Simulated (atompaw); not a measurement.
## As PAW (atompaw): all-electron and pseudo phase curves

| Quantity | Value |
| --- | --- |
| Element | As (Z = 33) |
| Generator | atompaw 4.2.0.5 |
| Type | PAW |
| Functional | PBE |
| Relativity | scalar-relativistic |
| Frozen core | [Ar] |
| Valence charge | 15 |
| Reference configuration | 3d10 4s2 4p2.5 (charge +0.5) |
| Partial waves | 4s (bound); 4s channel at 3.8 Ry; 4p (bound); 4p channel at 0.6 Ry; 3d (bound); 3d channel at -2.5 Ry; 4f channel at -0.2 Ry; 4f channel at 2.1 Ry |
| Local potential | bessel scheme, radius 1.45 bohr |
| Core correction | smooth core density matched at 1.45 bohr |
| Augmentation charge | sinc compensation charge, radius 1.85 bohr; PAW radius 1.90 bohr; waves and projectors: bloechl |

The phase is arctan(r·u′/u) with u = r·R(r), unwrapped; energies in Ry, scanned from -5 to 5 Ry. A pole is an energy at which the radial function vanishes at the test radius. The pseudo phase is shifted by a multiple of π to meet the all-electron one at the reference energy, and phase errors are pseudo minus all-electron; the curves can meet again beyond the range given. Levels narrower than the energy grid can be missing from the lists of poles.

For each channel, where are the poles, and over which energies does the pseudopotential scatter like the atom?

```json
{"channel": "s", "radius (bohr)": "1.90", "reference energy (Ry)": "-1.38", "poles, all-electron": "1.68", "poles, pseudo": "1.68", "unbroken range about the reference energy with phases within 0.05 rad": "the whole range", "phase error 1 Ry above the reference energy (rad)": "-0.000"}
{"channel": "p", "radius (bohr)": "1.90", "reference energy (Ry)": "-0.67", "poles, all-electron": "3.35", "poles, pseudo": "3.48", "unbroken range about the reference energy with phases within 0.05 rad": "the whole range", "phase error 1 Ry above the reference energy (rad)": "-0.000"}
{"channel": "d", "radius (bohr)": "1.90", "reference energy (Ry)": "-3.33", "poles, all-electron": "-3.23", "poles, pseudo": "-3.23", "unbroken range about the reference energy with phases within 0.05 rad": "below 1.1", "phase error 1 Ry above the reference energy (rad)": "+0.000"}
{"channel": "f", "radius (bohr)": "1.90", "reference energy (Ry)": "-0.20", "poles, all-electron": "none", "poles, pseudo": "4.49", "unbroken range about the reference energy with phases within 0.05 rad": "below 3.7", "phase error 1 Ry above the reference energy (rad)": "-0.000"}
```

Phases in the p channel:

| E (Ry) | all-electron | pseudo |
| --- | --- | --- |
| -5.00 | 1.288 | 1.285 |
| -4.52 | 1.267 | 1.264 |
| -4.04 | 1.241 | 1.238 |
| -3.56 | 1.207 | 1.204 |
| -3.08 | 1.162 | 1.160 |
| -2.60 | 1.099 | 1.097 |
| -2.12 | 1.006 | 1.004 |
| -1.64 | 0.854 | 0.853 |
| -1.16 | 0.582 | 0.582 |
| -0.68 | 0.087 | 0.087 |
| -0.20 | -0.538 | -0.538 |
| 0.28 | -0.965 | -0.966 |
| 0.76 | -1.196 | -1.196 |
| 1.24 | -1.330 | -1.329 |
| 1.72 | -1.415 | -1.413 |
| 2.20 | -1.476 | -1.472 |
| 2.68 | -1.521 | -1.516 |
| 3.16 | -1.558 | -1.551 |
| 3.64 | -1.589 | -1.580 |
| 4.12 | -1.617 | -1.605 |
| 4.60 | -1.644 | -1.627 |

Run time: the atompaw run behind this took 3.9 s (wall time) on one thread (processor not recorded).
